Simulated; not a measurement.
`C[N](C)[ZnH]` + `C#CO` → `C#COC` + `C[NH][ZnH]`  (substitution at a C–N bond)

Calculated with an electronic-structure code (gas phase, PBE0-D4/def2-TZVP geometries, no zero-point term in ΔE). CBS: MP2 limit from def2 TZ/QZ plus the TZ coupled-cluster correction, frozen cores. This one scheme is used for every species. DFT in def2-TZVPP. Scalar relativity is left out up to krypton. Each species was taken in one conformer, which may not be the lowest.

CCSD(T)/CBS gives +0.12 eV.

Question: Another level gave +0.15 eV. Which?
A. MP2/def2-TZVPP
B. ωB97X-V/def2-TZVPP
C. HF/def2-TZVPP
D. BHLYP/def2-TZVPP

Answer: A. MP2/def2-TZVPP 0.15, ωB97X-V 0.09, HF/def2-TZVPP -0.02, BHLYP 0.04 eV.

Largest T1 diagnostic among the species: 0.015.

At CCSD(T), def2-SVP lies +0.10 eV from the extrapolated value and def2-TZVPP +0.00 eV. In def2-TZVPP, CCSD(T) changes the Hartree–Fock value by +0.15 eV (the triples alone add +0.01 eV) and MP2 changes it by +0.17 eV.

CCSD(T)/CBS has its own doubt, a few kJ/mol, so smaller differences from it don't rank the levels.

Wall times of runs on species here: PBE0-D4/def2-TZVP vibrational analysis (3 runs), 10 s to 2 min each. They ran on 2 to 4 threads of Arm Neoverse V2 or Intel Xeon Platinum 8581C. Shared hosts; development build.
